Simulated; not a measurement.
Consider the cleavage of the Al–Si bond: `C[SiH2][Al]([F])[SiH3]` + H–F → `[F][Al]([F])[SiH3]` + `C[SiH3]`.

Computed with an electronic-structure code on PBE0-D4/def2-TZVP structures; ΔE is electronic, products minus reactants. CCSD(T)/CBS is the MP2 limit (def2-TZVPP, def2-QZVPP) plus CCSD(T) − MP2 in def2-TZVPP, frozen cores. This one scheme is used for every species. Each species was taken in one conformer, which may not be the lowest.

`C[SiH2][Al]([F])[SiH3]`:

Z-matrix (Å, degrees):
```
C
Si 1 1.883
H 1 1.092 2 110.7
H 1 1.092 2 111.0 3 -120.0
H 1 1.092 2 111.0 3 120.1
Al 2 2.459 1 112.2 3 -179.5
H 2 1.493 1 109.7 3 58.6
H 2 1.494 1 109.6 3 -58.0
Si 6 2.461 2 126.9 1 1.2
F 6 1.658 2 117.3 1 -178.0
H 9 1.493 6 110.0 2 -89.1
H 9 1.492 6 110.7 2 28.8
H 9 1.490 6 113.3 2 150.2
```

H–F:

Z-matrix (Å, degrees):
```
F
H 1 0.920
```

`[F][Al]([F])[SiH3]`:

```xyz
7

F     0.663    0.709   -2.455
Al   -0.345    0.088   -1.315
F    -1.817   -0.434   -1.826
Si    0.284   -0.063    1.028
H    -0.671    0.724    1.853
H     1.658    0.459    1.245
H     0.227   -1.482    1.470
```

`C[SiH3]`:

```xyz
8

C     0.341    0.860   -0.345
Si   -0.305   -0.769    0.309
H     0.724    0.745   -1.362
H     1.152    1.235    0.283
H    -0.450    1.612   -0.362
H    -1.409   -1.280   -0.550
H    -0.828   -0.611    1.693
H     0.775   -1.792    0.334
```

```tsv
level	ΔE (eV)
HF/def2-QZVPP	-2.29
HF/CBS(def2)	-2.29
```

What does CCSD(T)/CBS give? (Estimate.)

Computed: -1.98 eV. The listed levels differ from it by -0.31, -0.31 eV.

Largest T1 diagnostic among the species: 0.014.

The D4 term adds +0.08 eV with B3LYP and +0.05 eV with PBE0; it sums over pairs of atoms, weighted by their polarisabilities, and B3LYP, whose exchange is more repulsive, gets the larger term. From PBE to PBE0 (25 % exact exchange), in def2-TZVPP and without D4, ΔE moves by −0.04 eV.

B3LYP here is the variant with VWN-RPA as its local correlation; programs differ in this.

CCSD(T)/CBS has its own doubt, a few kJ/mol and more with outer-core shells, so smaller differences from it don't rank the levels.

Wall times of runs on species here (2 to 13 atoms): CCSD(T)/def2-QZVPP single point, 0.75 s on 2 threads; PBE0-D4/def2-TZVPP single point (4 runs), 0.15 to 4.5 s each on 2 to 4 threads; PBE0-D4/def2-TZVP relaxation (4 runs), 0.76 s to 2.2 min each on 2 to 4 threads; PBE0-D4/def2-TZVP vibrational analysis (3 runs), 1.2 to 77 s each on 2 to 4 threads; MP2/def2-QZVPP single point (2 runs), 14 to 32 s each on 2 to 4 threads; CCSD(T)/def2-TZVPP single point (4 runs), 0.25 s to 4.3 min each on 2 to 4 threads. They ran on Arm Neoverse V1 or Arm Neoverse V2 (where recorded). Some hosts were shared, so the times are rough. The program was a development build.
